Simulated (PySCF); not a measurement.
Substituent effects on chemical shifts

Parent skeleton `[CH:1]1=[CH:2][SiH2:3][CH:4]=[CH:5]1`; one hydrogen on atom 2 is replaced by X. Hydrogens on one atom are averaged.

PySCF calculation with coordinates at the GFN2-xTB level and NMR shieldings at PBE0/pcSseg-1/GIAO; relativity neglected, in vacuum, single conformer, one averaged value for each set of equivalent atoms.

δ = σ(ref) − σ, references computed at the same level: $^{13}$C and $^{29}$Si and $^{1}$H against TMS.

Parent (X = H): C1 156.7, C2 134.6, Si3 -46.1, C4 134.6, C5 156.7, H(C1) 7.35, H(Si3) 4.60, H(C4) 6.26, H(C5) 7.35 ppm. Effects are Δδ = δ(X) − δ(H), positive for deshielding.

(1) Order these by the shift of C2, most shielded first.
A. X = cPent
B. X = isopropenyl
C. X = 4-pyridyl
D. X = CN
E. X = OiPr
F. X = COOCH3

(2) Order these by the shift of C5, most shielded first.
A. X = COOCH3
B. X = OiPr
C. X = isopropenyl

(3) Order these by the shift of H(C4), most shielded first.
A. X = COOCH3
B. X = OiPr
C. X = 4-pyridyl
D. X = cPent

Results:

(1) D (-16.5 ppm), F (+5.5 ppm), C (+16.9 ppm), B (+20.1 ppm), A (+25.3 ppm), E (+45.7 ppm).

(2) A (-1.4 ppm), C (+0.6 ppm), B (+2.8 ppm).

(3) B (-1.00 ppm), D (-0.21 ppm), C (+0.18 ppm), A (+0.41 ppm).

Cost: 9 timed runs behind this (PBE0/pcSseg-1 NMR shielding; inputs of 11 to 24 atoms) took 7 s to 3.6 min of wall time each (median 1.9 min), on one thread of Intel Xeon at 2.5 GHz (where recorded). Some hosts were shared, so the times are rough.
